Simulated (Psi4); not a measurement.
C$_{4}$H$_{16}$Ga$_{2}$N$_{2}$, charge -1, doublet, at a GFN2-xTB geometry of the parent state (such geometries of metal compounds can be far from the true shape) (a state made from the parent by changing its charge; the spin is typed, not shown lowest) (a gas-phase anion, which may not be bound at this level); M06-2X/STO-3G (Psi4).

Here is a job for Psi4.
```
memory 2 GB

molecule mol {
-1 2
  Ga    1.486028   -0.028705    0.002777
  Ga   -1.486028    0.028705   -0.002524
  N     0.027352    1.416683    0.007222
  H     0.040769    2.036521   -0.802356
  H     0.037680    2.026794    0.824221
  C     2.296785   -0.045273    1.857295
  H     2.907179   -0.936295    2.029147
  H     1.508381   -0.030417    2.616204
  H     2.941128    0.821343    2.030009
  C     2.286083   -0.043247   -1.856313
  H     2.895255   -0.934106   -2.033101
  H     2.929206    0.823596   -2.032240
  H     1.492823   -0.027556   -2.610200
  N    -0.027376   -1.416689    0.005834
  H    -0.037889   -2.035789   -0.804351
  H    -0.040631   -2.027544    0.822234
  C    -2.303427    0.043586    1.849091
  H    -2.948384   -0.823187    2.018705
  H    -2.914435    0.934451    2.019566
  H    -1.517749    0.028037    2.610807
  C    -2.279415    0.044941   -1.864455
  H    -2.921901   -0.821740   -2.043475
  H    -1.483458    0.029935   -2.615508
  H    -2.887951    0.935962   -2.042614
}

set basis sto-3g
set reference uks

energy('m06-2x')
print_variables()
```

Output, abridged:

```
   => Loading Basis Set <=

    Name: STO-3G
    Role: ORBITAL
    Keyword: BASIS

         ---------------------------------------------------------
                                   SCF
               by Justin Turney, Rob Parrish, Andy Simmonett
                          and Daniel G. A. Smith
                              UKS Reference
         ---------------------------------------------------------

  ==> Geometry <==

    Molecular point group: c1
    Full point group: C1

    Geometry (in Angstrom), charge = -1, multiplicity = 2:

       Center              X                  Y                   Z               Mass
    ------------   -----------------  -----------------  -----------------  -----------------
         GA           1.486028003886    -0.028705021831     0.002713408402    68.925573500000
         GA          -1.486027996114     0.028704978169    -0.002587591598    68.925573500000
         N            0.027352003886     1.416682978169     0.007158408402    14.003074004430
         H            0.040769003886     2.036520978169    -0.802419591598     1.007825032230
         H            0.037680003886     2.026793978169     0.824157408402     1.007825032230
         C            2.296785003886    -0.045273021831     1.857231408402    12.000000000000
         H            2.907179003886    -0.936295021831     2.029083408402     1.007825032230
         H            1.508381003886    -0.030417021831     2.616140408402     1.007825032230
         H            2.941128003886     0.821342978169     2.029945408402     1.007825032230
         C            2.286083003886    -0.043247021831    -1.856376591598    12.000000000000
         H            2.895255003886    -0.934106021831    -2.033164591598     1.007825032230
         H            2.929206003886     0.823595978169    -2.032303591598     1.007825032230
         H            1.492823003886    -0.027556021831    -2.610263591598     1.007825032230
         N           -0.027375996114    -1.416689021831     0.005770408402    14.003074004430
         H           -0.037888996114    -2.035789021831    -0.804414591598     1.007825032230
         H           -0.040630996114    -2.027544021831     0.822170408402     1.007825032230
         C           -2.303426996114     0.043585978169     1.849027408402    12.000000000000
         H           -2.948383996114    -0.823187021831     2.018641408402     1.007825032230
         H           -2.914434996114     0.934450978169     2.019502408402     1.007825032230
         H           -1.517748996114     0.028036978169     2.610743408402     1.007825032230
         C           -2.279414996114     0.044940978169    -1.864518591598    12.000000000000
         H           -2.921900996114    -0.821740021831    -2.043538591598     1.007825032230
         H           -1.483457996114     0.029934978169    -2.615571591598     1.007825032230
         H           -2.887950996114     0.935961978169    -2.042677591598     1.007825032230

  Running in c1 symmetry.

  Rotational constants: A =      0.05472  B =      0.02363  C =      0.01953 [cm^-1]
  Rotational constants: A =   1640.56103  B =    708.27993  C =    585.35430 [MHz]
  Nuclear repulsion = 1070.627855910118569

  Charge       = -1
  Multiplicity = 2
  Electrons    = 117
  Nalpha       = 59
  Nbeta        = 58

  ==> Algorithm <==

  SCF Algorithm Type is DF.
  DIIS enabled.
  MOM disabled.
  Fractional occupation disabled.
  Guess Type is SAD.
  Energy threshold   = 1.00e-06
  Density threshold  = 1.00e-06
  Integral threshold = 1.00e-12

  ==> Primary Basis <==

  Basis Set: STO-3G
    Blend: STO-3G
    Number of shells: 50
    Number of basis functions: 82
    Number of Cartesian functions: 84
    Spherical Harmonics?: true
    Max angular momentum: 2

  ==> DFT Potential <==

   => LibXC <=

    Version 7.1.2
    S. Lehtola, C. Steigemann, M. J. T. Oliveira, and M. A. L. Marques,  SoftwareX 7, 1–5 (2018) (10.1016/j.softx.2017.11.002)

   => Composite Functional: M06-2X <=

    Hybrid M06-2X Meta-GGA XC Functional  (10.1007/s00214-007-0310-x)
    Y. Zhao and D. G. Truhlar,  Theor. Chem. Acc., 120, 215, 2008

    Deriv               =              1
    GGA                 =           TRUE
    Meta                =           TRUE

    Exchange Hybrid     =           TRUE
    MP2 Hybrid          =          FALSE

   => Exchange Functionals <=

    1.0000   XC_HYB_MGGA_X_M06_2X

   => Exact (HF) Exchange <=

    0.5400               HF

   => Correlation Functionals <=

    1.0000   XC_MGGA_C_M06_2X

   => LibXC Density Thresholds  <==

    XC_MGGA_C_M06_2X:  1.00E-12
    XC_HYB_MGGA_X_M06_2X:  1.00E-15

   => Molecular Quadrature <=

    Radial Scheme          =       TREUTLER
    Pruning Scheme         =           NONE
    Nuclear Scheme         =       TREUTLER

    Blocking Scheme        =         OCTREE
    BS radius alpha        =              1
    Pruning alpha          =              1
    Radial Points          =             75
    Spherical Points       =            302
    Total Points           =         503173
    Total Blocks           =           3685
    Max Points             =            256
    Max Functions          =             72
    Weights Tolerance      =       1.00E-15

   => Loading Basis Set <=

    Name: (STO-3G AUX)
    Role: JKFIT
    Keyword: DF_BASIS_SCF

  ==> Integral Setup <==

  SCF_SUBTYPE=INCORE selected. In-core MEM_DF algorithm will be used.
  Using in-core AOs.

  ==> MemDFJK: Density-Fitted J/K Matrices <==

    J tasked:                   Yes
    K tasked:                   Yes
    wK tasked:                   No
    Algorithm:                 Core
    Schwarz Cutoff:           1E-12
    Mask sparsity (%):       6.8412
    Fitting Condition:        1E-10

   => Auxiliary Basis Set <=

  Basis Set: (STO-3G AUX)
    Blend: DEF2-UNIVERSAL-JKFIT
    Number of shells: 366
    Number of basis functions: 1274
    Number of Cartesian functions: 1604
    Spherical Harmonics?: true
    Max angular momentum: 5

  Minimum eigenvalue in the overlap matrix is 2.2572080662E-01.
  Reciprocal condition number of the overlap matrix is 9.0155459590E-02.
    Using symmetric orthogonalization.

  ==> Pre-Iterations <==

  SCF Guess: Superposition of Atomic Densities via on-the-fly atomic UHF (no occupation information).

   -------------------------
    Irrep   Nso     Nmo
   -------------------------
     A         82      82
   -------------------------
    Total      82      82
   -------------------------

  ==> Iterations <==

                           Total Energy        Delta E     RMS |[F,P]|

   @DF-UKS iter SAD: -4064.47088270514223   -4.06447e+03   0.00000e+00
   @DF-UKS iter   1: -4070.90293731557313   -6.43205e+00   1.43087e-02 DIIS/ADIIS
   @DF-UKS iter   2: -3978.96637876391969    9.19366e+01   7.92562e-02 DIIS/ADIIS
   @DF-UKS iter   3: -4072.37402786441271   -9.34076e+01   4.45183e-03 DIIS/ADIIS
   @DF-UKS iter   4: -4072.45067640256821   -7.66485e-02   1.76598e-03 DIIS/ADIIS
   @DF-UKS iter   5: -4072.45601250079335   -5.33610e-03   1.50396e-03 DIIS/ADIIS
   @DF-UKS iter   6: -4072.46254405990703   -6.53156e-03   9.94796e-04 DIIS/ADIIS
   @DF-UKS iter   7: -4072.46783827154741   -5.29421e-03   2.68498e-04 DIIS/ADIIS
   @DF-UKS iter   8: -4072.46814289079748   -3.04619e-04   8.65870e-05 DIIS
   @DF-UKS iter   9: -4072.46819263287625   -4.97421e-05   1.80164e-05 DIIS
   @DF-UKS iter  10: -4072.46820836288089   -1.57300e-05   1.12819e-05 DIIS
   @DF-UKS iter  11: -4072.46821402226215   -5.65938e-06   7.03598e-06 DIIS
   @DF-UKS iter  12: -4072.46821710345694   -3.08119e-06   6.60418e-06 DIIS
   @DF-UKS iter  13: -4072.46821930312808   -2.19967e-06   4.76799e-06 DIIS
   @DF-UKS iter  14: -4072.46822072391387   -1.42079e-06   4.48675e-06 DIIS
   @DF-UKS iter  15: -4072.46822235708805   -1.63317e-06   4.24998e-06 DIIS
   @DF-UKS iter  16: -4072.46822799078564   -5.63370e-06   3.42897e-06 DIIS
   @DF-UKS iter  17: -4072.46823540050173   -7.40972e-06   2.99206e-06 DIIS
   @DF-UKS iter  18: -4072.46823607416945   -6.73668e-07   1.01335e-06 DIIS
   @DF-UKS iter  19: -4072.46823624615627   -1.71987e-07   5.65586e-07 DIIS
  Energy and wave function converged.

  ==> Post-Iterations <==

   Electrons on quadrature grid:
      Nalpha   =   59.0000846602 ; deviation = 8.466e-05
      Nbeta    =   58.0000609832 ; deviation = 6.098e-05
      Ntotal   =  117.0001456433 ; deviation = 1.456e-04

   @Spin Contamination Metric:   3.924062027E-02
   @S^2 Expected:                7.500000000E-01
   @S^2 Observed:                7.892406203E-01
   @S   Expected:                5.000000000E-01
   @S   Observed:                5.000000000E-01

    Orbital Energies [Eh]
    ---------------------

    Alpha Occupied:

[...]
    Alpha Virtual:

[...]
    Beta Occupied:

[...]
      58A      0.122970

    Beta Virtual:

[...]
    Final Occupation by Irrep:
              A
    DOCC [    58 ]
    SOCC [     1 ]
    NA   [    59 ]
    NB   [    58 ]

  @DF-UKS Final Energy: -4072.46823624615627

   => Energetics <=

    Nuclear Repulsion Energy =           1070.6278559101185692
    One-Electron Energy =               -7852.3468885532802233
    Two-Electron Energy =                2800.4171079369102699
    DFT Exchange-Correlation Energy =     -91.1663115399044841
    Empirical Dispersion Energy =           0.0000000000000000
    VV10 Nonlocal Energy =                  0.0000000000000000
    Total Energy =                      -4072.4682362461562661

  UHF NO Occupations:
  HONO-2 :   57  A 1.9934638
  HONO-1 :   58  A 1.9925478
  HONO-0 :   59  A 1.0000000
  LUNO+0 :   60  A 0.0074522
  LUNO+1 :   61  A 0.0065362
  LUNO+2 :   62  A 0.0052333
  LUNO+3 :   63  A 0.0001312

Computation Completed

Properties will be evaluated at   0.000000,   0.000000,   0.000000 [a0]

Properties computed using the SCF density matrix

 Multipole Moments:

 ------------------------------------------------------------------------------------
     Multipole            Electronic (a.u.)      Nuclear  (a.u.)        Total (a.u.)
 ------------------------------------------------------------------------------------

 L = 1.  Multiply by 2.5417464519 to convert [e a0] to [Debye]
 Dipole X            :         -0.0000489            0.0000216           -0.0000273
 Dipole Y            :         -0.0000165            0.0000047           -0.0000119
 Dipole Z            :          0.0245548           -0.0139568            0.0105980
 Magnitude           :                                                    0.0105980

 ------------------------------------------------------------------------------------

  Variable Map:
  ----------------------------------------------------------------------------
[...]
  Array Variable Map:
  ----------------------------------------------------------------------------
[...]
[...]
```
